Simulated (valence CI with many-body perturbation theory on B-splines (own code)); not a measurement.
## Rg40+: key properties

Computed by valence CI with perturbative core correlation (CI+MBPT): three valence electrons over a frozen Dirac-Fock core [Xe] 4f14, radial functions for each j: 9 s, 9 p, 10 d, 8 f, 5 g, 3 h, 1 i, with the one-electron correlation potential Σ1 (screened to all orders), the two-electron term Σ2, the three-electron term Σ3, Breit, model QED; selected single and double excitations, second order for the rest (own B-spline code, finite nucleus).

No measured spectrum was set against this ion. As an estimate, large intervals hold to a few tenths of a per cent, small ones and those within an open d or f shell to about a per cent. Only levels of the ground parity were solved; by the run's estimate the other parity begins above the list, which can be wrong where configurations are misplaced. The start configuration was taken from a lighter ion of the sequence.

Levels are named by their leading jj configuration (3d3/2^4 stands for four electrons in 3d with j = 3/2), which in mixed levels can hold well under half, so a name can repeat and another be missing.

Rates and lifetimes use the calculated energies. Strong lines usually hold to 10 to 20 %, long lifetimes can be off by a factor of two.

(1) What is the ground level?

(2) What is the ionisation energy?

(3) How well does LS coupling describe the low levels?

(4) Name the longest-lived excited levels whose lifetime is computed, and their main decay.

Answers

(1) (5d3/2^3) J=3/2, composition 42 % 5d3 2D + 40 % 5d3 4F + 12 % 5d3 2P, g = 0.755.

(2) 1474.1 eV.

(3) Among the lowest 19 levels the leading LS term, summed over configurations, holds 57 % on average. For single configurations the figures are 57 % in LS and 99 % in jj coupling. Terms mix most in the J = 3/2 level at 37.31 eV, where the leading one holds 38 %.

(4) (5d3/2^2 5d5/2) J=9/2 at 39.09 eV lives 9210 s, mostly by E2 to (5d3/2^2 5d5/2) J=5/2.

The run behind this took 79 s of wall time on one thread of Arm Neoverse V1. The host was shared, so the time is rough.
